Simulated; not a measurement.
Be IV, configuration 1s1.

Calculated with a radial shooting solver on a logarithmic mesh with Libxc functionals: scalar-relativistic Kohn-Sham, MS2 meta-GGA, spin-polarised, spherical densities, finite nucleus; open shells are filled with parallel spins first; meta-GGA in the generalised Kohn-Sham scheme; Fermi nuclear charge, rms radius 2.519 fm.

Energy parts (eV):
| part | energy |
|---|---|
| total | -217.920 |
| kinetic | 217.833 |
| electron-nucleus | -435.563 |
| Hartree | 33.958 |
| exchange-correlation | -34.148 |

Orbitals (lengths in bohr, moments of r in powers of bohr; r(max) is where P^2 peaks; r(90%) holds 90 % of the orbital's charge):
orbital  occ.  eigenvalue (eV)  r(90%)   <r^2>  <1/r>  r(max)
1s up       1        -194.6211   0.669  0.1893  4.002  0.2490

The highest occupied level is 1s up at -194.62 eV. Summed over all electrons, <r^2> = 0.1893 bohr^2, which gives a Langevin (diamagnetic) susceptibility term of -0.15 x 10^-6 cm^3/mol. The spin density at the nucleus is 20.68 e/bohr^3 (1s 20.68). The electron density at the nucleus is 20.68 e/bohr^3 (large components only).

The run behind this took 0.03 s on one thread (processor not recorded).
